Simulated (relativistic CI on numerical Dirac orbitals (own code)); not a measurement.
A reference radial Dirac CI calculation of Cm20+ gave the lowest total energy -31120.23359 Ha in 60 SCF steps, from this input:

```
atom Cm  Z=96  charge=20  electrons=76
nucleus A=247  rms_radius_fm=5.8153
hamiltonian dirac-coulomb  breit=on  qed=on  c_scale=1
orbitals kli  potential=per-configuration
slater_scale 1
correlation none
mixing on
grid step=0.0125 r_max=12.4
scf mixing=0.4 start=green max_iterations=150 tolerance=2e-08 node_fill=0.05
configurations
  [Xe] 4f14 5d8
  [Xe] 4f14 5d7 5f
  [Kr] 4d10 4f14 5s2 5p5 5d9
  [Xe] 4f14 5d7 6s
  [Kr] 4d10 4f14 5s2 5p4 5d10
end
```

One setting was then changed, and the output read:

```
SCF 1: [Xe] 4f14 5d8
 iter      energy (Ha)   residual   last orbital (Ha)
    1    -30818.285191   7.55e+00    -37.73022
    2    -31121.570121   3.44e+00    -26.73646
    3    -31192.951786   4.23e-01    -19.46614
    4    -31194.418539   3.14e-01    -19.75925
    5    -31194.932953   1.72e-02    -19.12497
    6    -31194.932595   6.28e-03    -19.10714
    7    -31194.933850   3.12e-04    -19.10604
    8    -31194.933892   4.83e-06    -19.10599
    9    -31194.933894   8.19e-06    -19.10600
   10    -31194.933893   5.50e-07    -19.10600
   11    -31194.933893   2.41e-07    -19.10600
   12    -31194.933893   2.24e-09    -19.10600
SCF 2: [Xe] 4f14 5d7 5f
 iter      energy (Ha)   residual   last orbital (Ha)
    1    -30812.005278   7.56e+00    -31.46375
    2    -31116.518747   3.44e+00    -20.85300
    3    -31187.847141   4.24e-01    -14.47058
    4    -31189.329075   3.12e-01    -14.70496
    5    -31189.830603   1.66e-02    -14.17212
    6    -31189.830189   6.25e-03    -14.15454
    7    -31189.831470   2.32e-04    -14.15299
    8    -31189.831505   2.19e-05    -14.15283
    9    -31189.831504   8.52e-06    -14.15285
   10    -31189.831503   7.61e-07    -14.15284
   11    -31189.831503   5.35e-08    -14.15285
   12    -31189.831503   1.14e-09    -14.15285
SCF 3: [Kr] 4d10 4f14 5s2 5p5 5d9
 iter      energy (Ha)   residual   last orbital (Ha)
    1    -30812.202365   7.55e+00    -37.73022
    2    -31115.995177   3.44e+00    -26.72456
    3    -31187.340831   4.20e-01    -19.46406
    4    -31188.785233   3.09e-01    -19.76399
    5    -31189.285628   1.71e-02    -19.13268
    6    -31189.285502   6.25e-03    -19.11489
    7    -31189.286692   2.68e-04    -19.11393
    8    -31189.286727   6.21e-06    -19.11379
    9    -31189.286729   3.80e-06    -19.11381
   10    -31189.286728   2.60e-07    -19.11381
   11    -31189.286728   2.44e-07    -19.11381
   12    -31189.286728   2.94e-09    -19.11381
SCF 4: [Xe] 4f14 5d7 6s
 iter      energy (Ha)   residual   last orbital (Ha)
    1    -30820.218311   7.54e+00    -24.77767
    2    -31118.091070   3.44e+00    -19.09268
    3    -31188.548646   4.20e-01    -15.15142
    4    -31189.956177   3.15e-01    -15.20653
    5    -31190.464836   1.60e-02    -14.83987
    6    -31190.464290   6.71e-03    -14.82499
    7    -31190.465676   4.47e-04    -14.82365
    8    -31190.465747   2.95e-05    -14.82346
    9    -31190.465745   7.47e-06    -14.82347
   10    -31190.465744   1.38e-06    -14.82347
   11    -31190.465744   1.03e-07    -14.82347
   12    -31190.465744   4.42e-09    -14.82347
SCF 5: [Kr] 4d10 4f14 5s2 5p4 5d10
 iter      energy (Ha)   residual   last orbital (Ha)
    1    -30806.020639   7.55e+00    -37.73022
    2    -31110.339432   3.43e+00    -26.71306
    3    -31181.650000   4.18e-01    -19.46301
    4    -31183.071217   3.04e-01    -19.76931
    5    -31183.558896   1.71e-02    -19.14068
    6    -31183.559041   6.22e-03    -19.12272
    7    -31183.560160   2.24e-04    -19.12190
    8    -31183.560187   7.59e-06    -19.12168
    9    -31183.560189   1.23e-06    -19.12170
   10    -31183.560189   2.66e-07    -19.12170
   11    -31183.560189   7.87e-08    -19.12170
   12    -31183.560189   6.40e-10    -19.12170
orbital energies (Ha): 4d5/2 -46.9261  4f5/2 -33.6726  4f7/2 -33.1356  5s -29.0826  5p1/2 -26.4700  5p3/2 -23.5627  5d3/2 -19.5903  5d5/2 -19.1060
configuration averages (Ha): Dirac-Coulomb, Breit, QED
  5p6 5d8                     -31194.933893   43.913196    0.000000
  5p6 5d7 5f                  -31189.831503   43.901026    0.000000
  5p5 5d9                     -31189.286728   43.888173    0.000000
  5p6 5d7 6s                  -31190.465744   43.915315    0.000000
  5p4 5d10                    -31183.560189   43.863019    0.000000
levels: no., configuration, term, J, E (cm-1), weight
   1 5p6 5d8                3F   4                0.0  0.88
   2 5p6 5d8                1D   2            15907.0  0.49
   3 5p6 5d8                3P   0            50806.2  0.55
   4 5p6 5d8                3F   3            97186.4  1.00
   5 5p6 5d8                3P   2           114555.6  0.51
   6 5p6 5d8                3P   1           122633.8  1.00
   7 5p6 5d8                1G   4           128321.2  0.88
   8 5p6 5d8                3F   2           208880.8  0.57
   9 5p6 5d8                1S   0           255510.4  0.55
  10 5p6 5d7 6s             5F   5           920038.0  0.65
  11 5p6 5d7 6s             3F   4           936412.8  0.42
  12 5p6 5d7 6s             3P   2           949893.7  0.51
  13 5p6 5d7 6s             3D   1           955842.9  0.30
  14 5p6 5d7 6s             3D   3           960801.8  0.47
lowest total energy -31151.450025 Ha
end: converged
```

**Question.** Which setting was changed?
A. QED terms
B. node fill of the KLI weights
C. configuration list
D. SCF tolerance

**Answer.** A. The QED terms off.
